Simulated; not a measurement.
Spin states of PdH2, started bent 150. Each multiplicity (1, 3) was relaxed separately from this start (or a copy with other small noise):

```xyz
3

Pd    -0.0389    -0.0078    -0.2600
H      1.6736     0.0043     0.1661
H     -1.6347     0.0035     0.0940
```

Charge 0. Energies are electronic, without zero-point terms. Runs at multiplicity 5 are not shown (unconverged, doubtful or too high), so this orders the listed states alone. The multiplicity alone is fixed; the spatial state is the one that the search reached.

Give the order of the spin states from B3LYP (VWN5)/def2-TZVP with def2 ECPs (unrestricted).

Singlet < triplet. The singlet lies lowest; the triplet follows 34.7 kcal/mol above it.

```csv
state,ΔE (kcal/mol),<S²>,point group,bonding,Hessian
singlet,0.0,0.00,C2v,"same bonds, bent, 73°, with the ligands H···H only 1.81 Å apart",minimum
triplet,34.7,2.00,C2v,"same bonds, bent, 135°",minimum
```

- singlet: distances Pd1–H2 1.516 Å, Pd1–H3 1.516 Å; angles at Pd1 73°.
- triplet: distances Pd1–H2 1.619 Å, Pd1–H3 1.619 Å; angles at Pd1 135°.

Spin–orbit coupling is left out, which matters for heavy atoms.
